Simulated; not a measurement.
## What each rung costs, and what it gives

Saddle point of CH$_{5}$Cl$_{2}$Ga, closed shell (CH₃Cl₂Ga ([CH3][Ga]([Cl])[Cl]) + H₂ → GaHCl₂ ([Cl][GaH][Cl]) + CH₄; bonds formed: Ga1–H6, C2–H5; bonds broken: Ga1–C2, H5–H6), PBE0-D4/def2-TZVP structure:

```xyz
9
angstrom
Ga 0.0431 -1.0210 0.2965
C 0.2503 1.0207 -0.2959
Cl 0.6163 -2.3645 -1.2537
Cl 0.6136 -1.3240 2.3260
H -0.9974 0.2176 -0.0647
H -1.6534 -0.6365 0.1830
H 0.8433 0.9303 -1.2070
H -0.5494 1.7419 -0.5110
H 0.8337 1.4356 0.5268
```

Barriers are electronic and count from the start structure reached by relaxing down the imaginary mode.

Computed with an electronic-structure code (basis: as named in each row); correlated methods freeze the cores. Filled d shells of the heavier atoms are correlated. The def2 sets are not built for correlating such inner shells, so the correlated values are less sure here. B3LYP uses VWN-RPA correlation. Extrapolation: Hartree–Fock as exp(−7.88 √X), correlation as X^−2.97.

Times are rough, for one single point on 8 threads of a shared host (Intel Xeon Platinum 8488C).

The estimate by CCSD(T) at an estimated basis limit (MP2 extrapolated from triple and quadruple zeta, plus CCSD(T) − MP2 in triple zeta) is 190.5 kJ/mol.

```csv
method,basis,time (s),barrier (kJ/mol),method less estimate
HF,STO-3G,under 1,329.4,138.9
PBE-D4,STO-3G,under 1,219.4,28.9
SPW92,def2-SVP,under 1,125.2,-65.3
PBE-D4,def2-SVP,under 1,158.3,-32.2
B3LYP-D4,6-31G,under 1,222.6,32.1
SPW92,def2-TZVPP,under 1,132.0,-58.6
PBE0-D4,def2-SVP,under 1,166.5,-24.0
PBE-D4,def2-TZVPP,under 1,166.4,-24.1
BLYP-D4,def2-TZVPP,under 1,188.2,-2.3
B3LYP-D4,def2-TZVPP,1,191.1,0.6
BHLYP-D4,def2-TZVPP,1,200.8,10.2
r2SCAN-D4,def2-TZVPP,2,170.2,-20.3
PBE0-D4,def2-TZVPP,2,173.2,-17.4
CAM-B3LYP-D4,def2-TZVPP,2,190.1,-0.4
r2SCAN0-D4,def2-TZVPP,2,176.7,-13.8
wB97M-V,def2-SVP,2,178.1,-12.4
RPA on PBE,def2-TZVPP,2,189.6,-0.9
B2PLYP,def2-TZVPP,2,193.8,3.3
CCSD(T),def2-SVP,2,192.1,1.6
B97M-V,def2-TZVPP,2,172.1,-18.4
PBE-QIDH,def2-TZVPP,3,181.9,-8.6
wB97X-V,def2-TZVPP,3,190.1,-0.5
wB97M-V,def2-TZVPP,3,190.3,-0.2
MP2,def2-QZVPP,10,191.8,1.3
CCSD(T),def2-TZVPP,39,190.0,-0.5
```

All methods are single points on the PBE0-D4 structures.

T1 diagnostic: at most 0.011.

Labels in which every atom is bracketed show which atoms are joined, not bond orders.
